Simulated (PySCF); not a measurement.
A series of related molecules.

All values: wB97X-D/def2-SVPD (PySCF) at PBE0-D3(BJ)/def2-SVP geometries, gas phase, one conformer each. Core orbitals are frozen in the response; Δα² is half the sum of the squared differences of the principal polarisabilities. The calculation is non-relativistic, for germanium too.

Question: Rank by HOMO–LUMO gap, lowest first.
A. `[S]([SiH3])[GeH]1[CH]=CC=[CH]1`
B. `O[B](O)[GeH]1[CH]=CC=[CH]1`
C. `[PH2][GeH]1[CH]=CC=[CH]1`

Answer: A (8.60 eV), C (8.75 eV), B (8.91 eV).

Question: Rank by vertical ionisation energy (ΔSCF), lowest first.
A. `[PH2][GeH]1[CH]=CC=[CH]1`
B. `[SiH3][S][GeH]1[CH]=CC=[CH]1`
C. `[C]([GeH]1[CH]=CC=[CH]1)(C)=C`

Answer: C (8.53 eV), A (8.66 eV), B (8.84 eV).

All values together:

```csv
SMILES,formula,μ (D),HOMO (eV),LUMO (eV),α (Å³),Δα (Å³),electrons,α per electron (Å³),ΔSCF removal energy (eV)
[SiH3][N]([SiH3])[GeH]1[CH]=CC=[CH]1,C4H11GeNSi2,1.37,-8.75,-0.06,19.32,5.65,102,0.189,8.75
[PH2][GeH]1[CH]=CC=[CH]1,C4H7GeP,1.09,-8.63,0.12,15.17,6.00,78,0.194,8.66
C=[C](C)[GeH]1[CH]=CC=[CH]1,C7H10Ge,0.48,-8.50,0.34,16.17,5.21,84,0.192,8.53
[SiH3][S][GeH]1[CH]=CC=[CH]1,C4H8GeSSi,2.13,-8.80,-0.20,17.62,3.83,94,0.187,8.84
O[B](O)[GeH]1[CH]=CC=[CH]1,C4H7BGeO2,1.27,-8.38,0.53,14.21,5.30,84,0.169,8.43
```

Conformers: `[SiH3:1][N:2]([SiH3:3])[GeH:4]1[CH:5]=[CH:6][CH:7]=[CH:8]1` with Si1–N2–Ge4–C5 -26°; `[PH2:1][GeH:2]1[CH:3]=[CH:4][CH:5]=[CH:6]1` with H–P1–Ge2–C3 -37° and 56°; `[CH2:1]=[C:2]([CH3:3])[GeH:4]1[CH:5]=[CH:6][CH:7]=[CH:8]1` with C1–C2–Ge4–C5 1°; `[SiH3:1][S:2][GeH:3]1[CH:4]=[CH:5][CH:6]=[CH:7]1` with Si1–S2–Ge3–C4 -64°; `[OH:1][B:2]([OH:3])[GeH:4]1[CH:5]=[CH:6][CH:7]=[CH:8]1` with H–O1–B2–O3 0°, O1–B2–O3–H 180°, O1–B2–Ge4–C5 -51°.

Timing: 5 timed runs behind this (TDDFT wB97X-D/def2-SVPD; inputs of 13 to 19 atoms) needed 2.3 to 6.5 min of wall time each (median 5.5 min), on one thread of various Arm Neoverse processors. The hosts were shared with other jobs, which can slow a run.
